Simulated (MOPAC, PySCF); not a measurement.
C₆H₁₆O₂Sn, SMILES `C[CH2][Sn]([CH2]C)([O]C)[O]C`, neutral singlet in the gas phase. 

Cartesian coordinates (Å):
SMILES: C[CH2][Sn]([CH2]C)([O]C)[O]C
```xyz
25

C     -1.6099    -1.9903    -1.7690
C     -0.8375    -0.6840    -1.9056
Sn    -0.0858     0.0158    -0.0196
C     -1.2574     1.0835     1.4295
C     -1.3835     2.5633     1.0902
O      0.6704    -1.6677     0.7433
C      1.3480    -1.6869     1.9608
O      1.4579     1.2600    -0.2601
C      2.5407     0.9435    -1.0783
H     -1.9215    -2.3745    -2.7542
H     -1.0017    -2.7666    -1.2807
H     -2.5245    -1.8651    -1.1671
H     -1.4516     0.1161    -2.3482
H      0.0459    -0.8052    -2.5526
H     -2.2396     0.5911     1.5070
H     -0.7470     0.9343     2.3942
H     -1.9406     2.7235     0.1531
H     -1.9205     3.1100     1.8828
H     -0.3957     3.0320     0.9666
H      1.6435    -2.7251     2.1948
H      2.2733    -1.0775     1.9530
H      0.7324    -1.3305     2.8127
H      3.2503     1.7900    -1.0840
H      2.2548     0.7593    -2.1348
H      3.0996     0.0508    -0.7339
```
Charge 0, spin multiplicity 1.

All levels are single points at this geometry (PBE0-D4/def2-SVP); Pople sets use spherical d functions. Orbital energies aren't observables, and empty levels follow the basis.

PBE0-D4/def2-TZVP in PySCF gives HOMO (eV) = -7.14.

**Question.** Estimate the HOMO (eV) from each of these levels: PBE-D3(BJ)/def2-TZVP in PySCF; B3LYP/6-311+G** (LANL2DZ on Sn) in PySCF; SVWN5/6-31G* (LANL2DZ on Sn) in PySCF; PM3 in MOPAC; PM6 in MOPAC.

**Answer.** 
```json
[
 {"level": "PBE-D3(BJ)/def2-TZVP in PySCF", "HOMO (eV)": "-5.64"},
 {"level": "B3LYP/6-311+G** (LANL2DZ on Sn) in PySCF", "HOMO (eV)": "-6.99"},
 {"level": "SVWN5/6-31G* (LANL2DZ on Sn) in PySCF", "HOMO (eV)": "-5.43"},
 {"level": "PM3 in MOPAC", "HOMO (eV)": "-10.24"},
 {"level": "PM6 in MOPAC", "HOMO (eV)": "-9.72"}
]
```
